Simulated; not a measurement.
The same atomization along the group B, Al, Ga, In.

Isolated molecules relaxed with PBE0-D4/def2-TZVP; ΔE leaves out vibrations. CBS: MP2 limit from def2 TZ/QZ plus the TZ coupled-cluster correction, frozen cores. This one scheme is used for every species, atoms too. For atomizations the MP2-based limit and the directly extrapolated one differ by several kJ/mol either way, and by 10 to 25 for some Ge, Se and Sn compounds, so smaller differences from it don't rank the levels. DFT in def2-TZVPP. No spin–orbit coupling; open shells (•) take unrestricted orbitals. Spin–orbit coupling would lower the free atoms: a little for Al, B, C, F; clearly for Ga, Se; strongly for In. Elements past krypton have def2 core potentials. For Ga, In, Se outer-core shells are correlated without core-valence functions, so the limit isn't a true one: a few kJ/mol of doubt a bond, and 10 to 20 or more in all where bonds break to atoms. Scalar relativity is left out up to krypton. Each species was taken in one conformer, which may not be the lowest.

| reaction | CCSD(T)/CBS(def2) (kJ/mol) |
| --- | --- |
| `C[Se]BF` → C• + F• + 4 H• + B• + Se• | 2956 |
| `C[Se][AlH][F]` → C• + F• + 4 H• + Al• + Se• | 2768 |
| `C[Se][GaH][F]` → C• + F• + 4 H• + Ga• + Se• | 2605 |
| `C[Se][InH][F]` → C• + F• + 4 H• + In• + Se• | ? |

(1) Fill in the missing values. (Estimate.)

Largest T1 diagnostic: 0.018, for Al•.

Results:

(1) The program gave: `C[Se][InH][F]` → C• + F• + 4 H• + In• + Se•: +2491.8 kJ/mol.

Wall-clock times of runs on species here (8 atoms): PBE0-D4/def2-TZVPP single point (4 runs), 2 to 3.6 s each; PBE0-D4/def2-TZVP relaxation (4 runs), 15 s to 2.2 min each; PBE0-D4/def2-TZVP vibrational analysis (4 runs), 75 s to 2.2 min each; CCSD(T)/def2-TZVPP single point (4 runs), 48 s to 3.1 min each. They ran on 2 to 4 threads of Arm Neoverse V1 (where recorded). Some hosts were shared, and the program was a development build.
